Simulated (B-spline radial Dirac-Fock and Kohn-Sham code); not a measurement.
## Core and valence levels of Po¹⁵⁺

System: Po¹⁵⁺, configuration [Xe] 4f14 5d1; nuclear rms radius 5.5628 fm (A = 209).

The computed values come from a radial finite-basis atomic code: Dirac-Fock energy differences between relaxed states, corrected for Breit and QED terms. Electron correlation is not included. Energies are counted from the vacuum level.

All terms are in eV, carry their sign (relaxation lowers the binding energy) and add up to the binding energy; ⟨r⟩ is the mean radius of the orbital in the initial state.

```tsv
subshell	−ε (Koopmans)	relaxation	Breit	self-energy	vacuum polarisation	binding energy	⟨r⟩ (bohr)
1s	94040.1	-88.55	-350.92	-238.38	52.55	?	0.016
2s	17374.5	-49.98	-41.58	-36.75	7.70	17253.9	0.065
2p1/2	16682.9	-55.11	-68.66	-1.75	0.61	16558.0	0.053
2p3/2	14222.7	-50.62	-39.09	-3.14	-0.25	14129.6	0.062
3s	4515.5	-25.11	-7.95	-8.58	1.77	4475.6	0.168
3p1/2	4204.6	-26.41	-13.48	-0.60	0.15	4164.3	0.159
3p3/2	3644.6	-23.99	-7.13	-0.80	-0.07	3612.6	0.175
3d3/2	3142.7	-27.21	-5.96	0.59	-0.08	3110.0	0.152
3d5/2	3025.5	-26.37	-3.88	0.28	-0.08	2995.4	0.157
4s	1314.3	-7.67	-1.78	-2.19	0.45	1303.1	0.369
4p1/2	1177.2	-7.71	-3.05	-0.11	0.03	1166.4	0.370
4p3/2	1036.0	-6.48	-1.42	-0.16	-0.02	1028.0	0.403
4d3/2	812.8	-6.61	-0.96	0.17	-0.02	805.4	0.405
4d5/2	786.1	-6.24	-0.49	0.10	-0.02	779.5	0.416
4f5/2	495.7	-6.53	0.01	0.13	-0.02	489.3	0.417
4f7/2	489.4	-6.33	0.21	0.11	-0.02	483.4	0.423
5s	469.0	-0.90	-0.42	-0.53	0.11	467.2	0.780
5p1/2	413.2	-0.88	-0.68	-0.02	0.01	411.6	0.812
5p3/2	380.1	-0.69	-0.30	-0.03	-0.01	379.1	0.873
5d	301.0	-0.47	-0.11	0.03	-0.01	300.5	0.979
```

Question: Which binding energy belongs in the row of 1s?

Answer: 93414.8 eV, the sum of the terms in that row (to rounding).

For the deepest level, K (1s), the Breit terms make up -0.376 % of the binding energy, QED -0.199 % and orbital relaxation -0.095 %.

Spin-orbit splittings: 2p 2428.4 eV, 3p 551.6 eV, 3d 114.6 eV, 4p 138.4 eV, 4d 25.92 eV, 4f 5.88 eV, 5p 32.50 eV.

Going to the tabulated ground configuration of the next ion removes an electron from O4,5 (5d), computed at 300.5 eV. NIST lists 304 ± 3 eV as the ionisation energy of this species (theoretical), +3.54 eV from the computed value. Where a p, d or f shell is open in either ion the computed value averages over both j values and all terms, while the table refers to the lowest levels; that difference holds spin-orbit splitting (largest in heavy or highly charged ions), term energies where several electrons share open shells, and correlation, and it can reach 10 % or more.
